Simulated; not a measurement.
Results of a calculation; reference values are marked as such.
All-electron atom: Rg I in [Rn] 5f14 6d10 7s1 (a chosen configuration; the ground configuration is not known). Code: a radial shooting solver on a logarithmic mesh with Libxc functionals. Model: scalar-relativistic Kohn-Sham, PBEsol, spin-polarised, spherical densities, finite nucleus; open shells are filled with parallel spins first (spin-orbit coupling, left out, can overturn this in heavy ions); Fermi nuclear charge, rms radius 6.05 fm (estimated from 0.836 A^(1/3) + 0.57 fm); hard spherical wall at 3.5 bohr.

Local quantities along the radius. ELF = 1/(1 + alpha^2) is the electron localisation function; alpha = (tau - tau_W)/tau_unif compares the Pauli kinetic energy density with that of the uniform gas (summed over spins); 4 pi r^2 rho is in e/bohr; r v_xc is r times the local exchange-correlation potential of spin up (hartree bohr). tau is taken from the large components.

| r (bohr) | ELF | alpha | 4 pi r^2 rho | r v_xc |
|---|---|---|---|---|
| 0.0009236 | 1.000 | 0.01688 | 59.55 | -0.1883 |
| 0.001067 | 1.000 | 0.01905 | 68.52 | -0.2027 |
| 0.001222 | 1.000 | 0.02156 | 77.83 | -0.2177 |
| 0.001411 | 0.999 | 0.02483 | 88.50 | -0.2349 |
| 0.00163 | 0.999 | 0.02896 | 99.90 | -0.2535 |
| 0.001882 | 0.999 | 0.03423 | 111.8 | -0.2733 |
| 0.002157 | 0.998 | 0.04067 | 123.3 | -0.2931 |
| 0.002491 | 0.998 | 0.04963 | 135.4 | -0.3150 |
| 0.002876 | 0.996 | 0.06175 | 146.9 | -0.3375 |
| 0.003322 | 0.994 | 0.07849 | 157.2 | -0.3603 |
| 0.003806 | 0.990 | 0.1006 | 165.2 | -0.3816 |
| 0.004395 | 0.982 | 0.1341 | 171.3 | -0.4035 |
| 0.005076 | 0.967 | 0.1835 | 174.4 | -0.4241 |
| 0.005862 | 0.938 | 0.2575 | 174.1 | -0.4427 |
| 0.006716 | 0.884 | 0.3614 | 170.8 | -0.4581 |
| 0.007756 | 0.785 | 0.5230 | 164.7 | -0.4719 |
| 0.008958 | 0.640 | 0.7497 | 157.2 | -0.4834 |
| 0.01035 | 0.486 | 1.029 | 150.2 | -0.4941 |
| 0.01195 | 0.375 | 1.292 | 146.3 | -0.5071 |
| 0.01369 | 0.334 | 1.412 | 147.5 | -0.5272 |
| 0.01581 | 0.361 | 1.330 | 155.8 | -0.5642 |
| 0.01826 | 0.454 | 1.097 | 171.3 | -0.6190 |
| 0.02108 | 0.581 | 0.8493 | 191.9 | -0.6846 |
| 0.02416 | 0.685 | 0.6782 | 211.8 | -0.7470 |
| 0.0279 | 0.746 | 0.5836 | 227.4 | -0.8055 |
| 0.03222 | 0.749 | 0.5789 | 232.0 | -0.8496 |
| 0.03721 | 0.685 | 0.6775 | 223.5 | -0.8753 |
| 0.04263 | 0.559 | 0.8885 | 207.1 | -0.8836 |
| 0.04923 | 0.410 | 1.200 | 189.8 | -0.8864 |
| 0.05686 | 0.348 | 1.370 | 183.4 | -0.9100 |
| 0.06566 | 0.413 | 1.193 | 193.4 | -0.9842 |
| 0.07523 | 0.552 | 0.9005 | 212.9 | -1.085 |
| 0.08688 | 0.670 | 0.7011 | 229.3 | -1.180 |
| 0.1003 | 0.689 | 0.6713 | 226.3 | -1.233 |
| 0.1159 | 0.588 | 0.8370 | 201.5 | -1.232 |
| 0.1328 | 0.418 | 1.180 | 172.3 | -1.202 |
| 0.1533 | 0.337 | 1.402 | 156.5 | -1.207 |
| 0.1771 | 0.446 | 1.114 | 163.6 | -1.317 |
| 0.2045 | 0.626 | 0.7722 | 177.7 | -1.445 |
| 0.2362 | 0.704 | 0.6486 | 174.0 | -1.516 |
| 0.2706 | 0.652 | 0.7298 | 146.0 | -1.491 |
| 0.3125 | 0.458 | 1.087 | 105.9 | -1.382 |
| 0.3609 | 0.295 | 1.545 | 78.36 | -1.280 |
| 0.4168 | 0.375 | 1.292 | 71.58 | -1.339 |
| 0.4775 | 0.572 | 0.8658 | 74.03 | -1.447 |
| 0.5514 | 0.652 | 0.7308 | 71.91 | -1.517 |
| 0.6368 | 0.603 | 0.8121 | 60.96 | -1.507 |
| 0.7355 | 0.501 | 0.9986 | 46.65 | -1.442 |
| 0.8426 | 0.436 | 1.137 | 35.40 | -1.376 |
| 0.9731 | 0.448 | 1.110 | 27.30 | -1.334 |
| 1.124 | 0.510 | 0.9795 | 21.77 | -1.311 |
| 1.298 | 0.558 | 0.8908 | 17.32 | -1.290 |
| 1.487 | 0.567 | 0.8730 | 13.62 | -1.264 |
| 1.717 | 0.557 | 0.8924 | 10.19 | -1.233 |
| 1.983 | 0.534 | 0.9344 | 7.206 | -1.189 |
| 2.29 | 0.480 | 1.040 | 4.575 | -1.114 |
| 2.624 | 0.358 | 1.340 | 2.407 | -0.9385 |
| 3.031 | 0.126 | 2.634 | 0.6902 | -0.5788 |

On this mesh the ELF has minima near r = 0.014, 0.057, 0.15, 0.36, 0.84 bohr, which separate the shells, and maxima near 0.032 (0.75), 0.10 (0.69), 0.24 (0.70), 0.55 (0.65), 1.5 (0.57).

The calculation behind this needed 0.43 s on one thread (processor not recorded).
